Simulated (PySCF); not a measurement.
Species: C3H6Se.
SMILES: `C1C[Se]C1`

The closed-shell ground state was solved at several levels (PySCF, density fitting, gas phase). Geometry: PBE0-D3(BJ)/def2-SVP; no solvent, vibrations or thermal averaging. The calculation is non-relativistic and has no spin–orbit coupling, an omission that weighs most on selenium.

| level | basis functions | total energy (Eh) | HOMO (eV) | LUMO (eV) | gap (eV) | dipole (D) |
| --- | --- | --- | --- | --- | --- | --- |
| B3LYP/pcJ-1 (pcSseg-1 on Se) | 182 | -2519.2522 | -5.75 | -0.53 | 5.22 | 1.71 |
| PBE0/pcSseg-1 | 122 | -2518.7564 | -6.04 | -0.35 | 5.69 | 1.81 |

(1) What might B3LYP/def2-SVPD (149 basis functions) give for the same quantities?

(2) Over all these levels, which gives the widest orbital gap and which the narrowest?

(3) How far do the dipole and the HOMO energy spread over the levels?

Answers

(1) Total energy -2519.1230 Eh, HOMO -5.85 eV, LUMO -0.83 eV, gap 5.02 eV, dipole 1.81 D.

(2) PBE0/pcSseg-1 (global hybrid, 25 % exact exchange) has the widest, 5.69 eV, and B3LYP/def2-SVPD (global hybrid, 20 % exact exchange) the narrowest, 5.02 eV. Functional and basis both differ between the two, so the spread mixes both effects.

(3) The dipole runs from 1.71 to 1.81 D (mean 1.78 D) and the HOMO from -6.04 to -5.75 eV.

Cost: 3 timed runs behind this (inputs of 10 atoms) took 16 to 41 s of wall time each, on one thread (processor not recorded). For example: PBE0/pcSseg-1 NMR shielding, 16 s; TDDFT B3LYP/def2-SVPD, 41 s. The times give a sense of scale, and aren't a controlled comparison.
